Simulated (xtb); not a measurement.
C₂₀H₄F₂₄HfO₈, SMILES C1=C([O][Hf]234([O]C(=CC(C(F)(F)F)=[O]->3)C(F)(F)F)([O]C(=CC(=[O]->4)C(F)(F)F)C(F)(F)F)(<-[O]=C1C(F)(F)F)[O]C(C(F)(F)F)=CC(C(F)(F)F)=[O]->2)C(F)(F)F, multiplicity 1. All values are semi-empirical tight-binding results from xtb (GFN2-xTB unless named), good for trends rather than for accurate numbers. The structure is a stationary point at GFN2-xTB. The multiplicity is an assumed one; other spin states were not compared. Other conformers were not sampled.

Optimised geometry:

Bond lengths (Å): Hf1–O13 2.099, Hf1–O14 2.199, Hf1–C20 3.003, Hf1–C22 2.940, Hf1–O27 2.062, Hf1–O28 2.143, Hf1–C34 3.001, Hf1–C36 2.939, Hf1–O41 2.062, Hf1–O42 2.143, Hf1–O55 2.099, Hf1–O56 2.199, F2–C3 1.330, C3–F4 1.331, C3–F5 1.340, C3–C6 1.548, C6–C7 1.396, C6–O14 1.253, C7–C8 1.391, C7–H15 1.078, C8–C9 1.549, C8–O13 1.257, C9–F10 1.331, C9–F11 1.336, C9–F12 1.334, F16–C17 1.333, C17–F18 1.336, C17–F19 1.332, C17–C20 1.549, C20–C21 1.401, C20–O28 1.250, C21–C22 1.390, C21–H29 1.078, C22–C23 1.547, C22–O27 1.260, C23–F24 1.337, C23–F25 1.332, C23–F26 1.334, F30–C31 1.333, C31–F32 1.336, C31–F33 1.332, C31–C34 1.549, C34–C35 1.401, C34–O42 1.250, C35–C36 1.390, C35–H43 1.078, C36–C37 1.547, C36–O41 1.260, C37–F38 1.337, C37–F39 1.332, C37–F40 1.334, F44–C45 1.330, C45–F46 1.331, C45–F47 1.340, C45–C48 1.548, C48–C49 1.396, C48–O56 1.253, C49–C50 1.391, C49–H57 1.078, C50–C51 1.549, C50–O55 1.257, C51–F52 1.331, C51–F53 1.336, C51–F54 1.334. Bond angles (°): O13–Hf1–O14 78.8, O13–Hf1–C20 62.0, O13–Hf1–C22 82.2, O13–Hf1–O27 102.3, O13–Hf1–O28 70.9, O13–Hf1–C34 148.1, O13–Hf1–C36 107.1, O13–Hf1–O41 86.9, O13–Hf1–O42 145.1, O13–Hf1–O55 143.7, O13–Hf1–O56 72.1, O14–Hf1–C20 139.4, O14–Hf1–C22 140.2, O14–Hf1–O27 139.3, O14–Hf1–O28 137.1, O14–Hf1–C34 102.6, O14–Hf1–C36 68.7, O14–Hf1–O41 69.7, O14–Hf1–O42 123.1, O14–Hf1–O55 72.0, O14–Hf1–O56 72.3, C20–Hf1–C22 47.5, C20–Hf1–O27 64.6, C20–Hf1–O28 20.6, C20–Hf1–C34 105.5, C20–Hf1–C36 111.9, C20–Hf1–O41 96.9, C20–Hf1–O42 88.7, C20–Hf1–O55 148.0, C20–Hf1–O56 102.7, C22–Hf1–O27 21.1, C22–Hf1–O28 64.8, C22–Hf1–C34 111.8, C22–Hf1–C36 151.0, C22–Hf1–O41 143.6, C22–Hf1–O42 91.7, C22–Hf1–O55 107.0, C22–Hf1–O56 68.7, O27–Hf1–O28 77.9, O27–Hf1–C34 96.9, O27–Hf1–C36 143.6, O27–Hf1–O41 150.4, O27–Hf1–O42 78.8, O27–Hf1–O55 86.9, O27–Hf1–O56 69.7, O28–Hf1–C34 88.8, O28–Hf1–C36 91.8, O28–Hf1–O41 78.8, O28–Hf1–O42 75.4, O28–Hf1–O55 145.1, O28–Hf1–O56 123.1, C34–Hf1–C36 47.6, C34–Hf1–O41 64.6, C34–Hf1–O42 20.6, C34–Hf1–O55 61.8, C34–Hf1–O56 139.2, C36–Hf1–O41 21.2, C36–Hf1–O42 64.8, C36–Hf1–O55 82.1, C36–Hf1–O56 140.1, O41–Hf1–O42 77.9, O41–Hf1–O55 102.3, O41–Hf1–O56 139.4, O42–Hf1–O55 70.9, O42–Hf1–O56 137.0, O55–Hf1–O56 78.7, F2–C3–F4 108.2, F2–C3–F5 107.4, F2–C3–C6 110.9, F4–C3–F5 107.1, F4–C3–C6 112.9, F5–C3–C6 110.1, C3–C6–C7 117.3, C3–C6–O14 115.6, C7–C6–O14 127.0, C6–C7–C8 119.7, C6–C7–H15 120.2, C8–C7–H15 120.2, C7–C8–C9 116.7, C7–C8–O13 127.9, C9–C8–O13 115.3, C8–C9–F10 110.6, C8–C9–F11 111.6, C8–C9–F12 111.6, F10–C9–F11 107.8, F10–C9–F12 108.1, F11–C9–F12 107.1, Hf1–O13–C8 134.3, Hf1–O14–C6 131.9, F16–C17–F18 107.6, F16–C17–F19 107.9, F16–C17–C20 109.9, F18–C17–F19 107.2, F18–C17–C20 110.9, F19–C17–C20 113.2, Hf1–C20–C17 143.2, Hf1–C20–C21 93.5, Hf1–C20–O28 37.1, C17–C20–C21 118.5, C17–C20–O28 115.4, C21–C20–O28 126.1, C20–C21–C22 118.3, C20–C21–H29 120.9, C22–C21–H29 120.8, Hf1–C22–C21 96.4, Hf1–C22–C23 140.1, Hf1–C22–O27 36.2, C21–C22–C23 118.3, C21–C22–O27 126.9, C23–C22–O27 114.8, C22–C23–F24 109.5, C22–C23–F25 112.8, C22–C23–F26 111.6, F24–C23–F25 107.8, F24–C23–F26 107.6, F25–C23–F26 107.3, Hf1–O27–C22 122.7, Hf1–O28–C20 122.3, F30–C31–F32 107.6, F30–C31–F33 107.9, F30–C31–C34 109.8, F32–C31–F33 107.2, F32–C31–C34 110.9, F33–C31–C34 113.2, Hf1–C34–C31 143.1, Hf1–C34–C35 93.5, Hf1–C34–O42 37.2, C31–C34–C35 118.5, C31–C34–O42 115.4, C35–C34–O42 126.1, C34–C35–C36 118.3, C34–C35–H43 120.9, C36–C35–H43 120.8, Hf1–C36–C35 96.4, Hf1–C36–C37 140.1, Hf1–C36–O41 36.2, C35–C36–C37 118.3, C35–C36–O41 126.9, C37–C36–O41 114.8, C36–C37–F38 109.5, C36–C37–F39 112.8, C36–C37–F40 111.6, F38–C37–F39 107.8, F38–C37–F40 107.6, F39–C37–F40 107.3, Hf1–O41–C36 122.6, Hf1–O42–C34 122.1, F44–C45–F46 108.2, F44–C45–F47 107.4, F44–C45–C48 110.9, F46–C45–F47 107.1, F46–C45–C48 112.9, F47–C45–C48 110.1, C45–C48–C49 117.4, C45–C48–O56 115.6, C49–C48–O56 127.0, C48–C49–C50 119.7, C48–C49–H57 120.2, C50–C49–H57 120.2, C49–C50–C51 116.8, C49–C50–O55 127.9, C51–C50–O55 115.3, C50–C51–F52 110.6, C50–C51–F53 111.5, C50–C51–F54 111.6, F52–C51–F53 107.8, F52–C51–F54 108.1, F53–C51–F54 107.1, Hf1–O55–C50 134.3, Hf1–O56–C48 131.9.

For metal compounds this method's bond lengths and energies can be far off.

Estimate the properties. (Estimate from the structure and the level; the computed values follow.)


The point group as xtb finds it comes out as C2 and the orbital gap is 2.60 eV. The zero-point energy is 155.4 kcal/mol and the G − E(el) at 298.15 K (modified RRHO) is 100.1 kcal/mol.

Computed atomic charges and the Wiberg bond orders between heavy atoms:
charges (e) Hf1 1.26, F2 -0.17, C3 0.48, F4 -0.17, F5 -0.18, C6 0.21, C7 -0.11, C8 0.21, C9 0.48, F10 -0.17, F11 -0.18, F12 -0.17, O13 -0.34, O14 -0.35, H15 0.12, F16 -0.17, C17 0.48, F18 -0.17, F19 -0.18, C20 0.22, C21 -0.11, C22 0.21, C23 0.48, F24 -0.18, F25 -0.17, F26 -0.17, O27 -0.33, O28 -0.30, H29 0.13, F30 -0.17, C31 0.48, F32 -0.17, F33 -0.18, C34 0.22, C35 -0.11, C36 0.21, C37 0.48, F38 -0.18, F39 -0.17, F40 -0.17, O41 -0.33, O42 -0.30, H43 0.13, F44 -0.17, C45 0.48, F46 -0.17, F47 -0.18, C48 0.21, C49 -0.11, C50 0.21, C51 0.48, F52 -0.17, F53 -0.18, F54 -0.17, O55 -0.34, O56 -0.35, H57 0.12. Bond orders F2–C3 0.97, C3–F4 0.97, C3–F5 0.95, C3–C6 0.89, C6–C7 1.33, C7–C8 1.36, C8–C9 0.89, C9–F10 0.97, C9–F11 0.96, C9–F12 0.96, Hf1–O13 0.40, C8–O13 1.46, Hf1–O14 0.35, C6–O14 1.50, F16–C17 0.97, C17–F18 0.96, C17–F19 0.97, C17–C20 0.89, C20–C21 1.30, C21–C22 1.36, C22–C23 0.89, C23–F24 0.96, C23–F25 0.97, C23–F26 0.97, Hf1–O27 0.40, C22–O27 1.45, Hf1–O28 0.37, C20–O28 1.51, F30–C31 0.97, C31–F32 0.96, C31–F33 0.97, C31–C34 0.89, C34–C35 1.30, C35–C36 1.36, C36–C37 0.89, C37–F38 0.96, C37–F39 0.97, C37–F40 0.97, Hf1–O41 0.40, C36–O41 1.45, Hf1–O42 0.37, C34–O42 1.51, F44–C45 0.97, C45–F46 0.97, C45–F47 0.95, C45–C48 0.89, C48–C49 1.33, C49–C50 1.36, C50–C51 0.89, C51–F52 0.97, C51–F53 0.96, C51–F54 0.96, Hf1–O55 0.40, C50–O55 1.46, Hf1–O56 0.35, C48–O56 1.50.
